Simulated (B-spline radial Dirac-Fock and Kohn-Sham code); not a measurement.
## Internal conversion coefficients of Md at 49.7 keV

Z = 101 (mendelevium), transition energy 49.7 keV. The computed values come from a radial finite-basis atomic code: a Dirac-Hartree-Slater potential of the neutral atom with a Latter tail (no hole, which puts coefficients of high multipoles low close above an edge), finite nucleus with surface currents. The K shell is not open to conversion at this energy. Subshells that would emit electrons below 1 keV are left out.

```tsv
subshell	electron energy (keV)	E1	E2	E4	E5	M5
L1	21.26	0.184	13.8	3150	25700	1.24e+06
L2	22.10	0.269	325	204000	2.15e+06	81600
L3	28.32	0.270	241	158000	1.97e+06	7.57e+07
M1	42.29	0.0481	4.59	3030	47500	2.39e+06
M2	42.69	0.0545	90.9	131000	2.57e+06	186000
M3	44.16	0.0595	71.2	71100	1.22e+06	5.63e+07
M4	44.80	0.0120	1.22	83900	5.90e+06	1.06e+06
M5	45.08	0.0134	0.576	86700	5.03e+06	2.85e+07
total		0.978	813	905000	2.60e+07	2.07e+08
```

Q: For a pure E5 transition, what fraction of decays emits a photon?

A: 1/(1 + α) = 3.85e-08 with the total α = 2.60e+07; the total includes the outer subshells that are not listed.
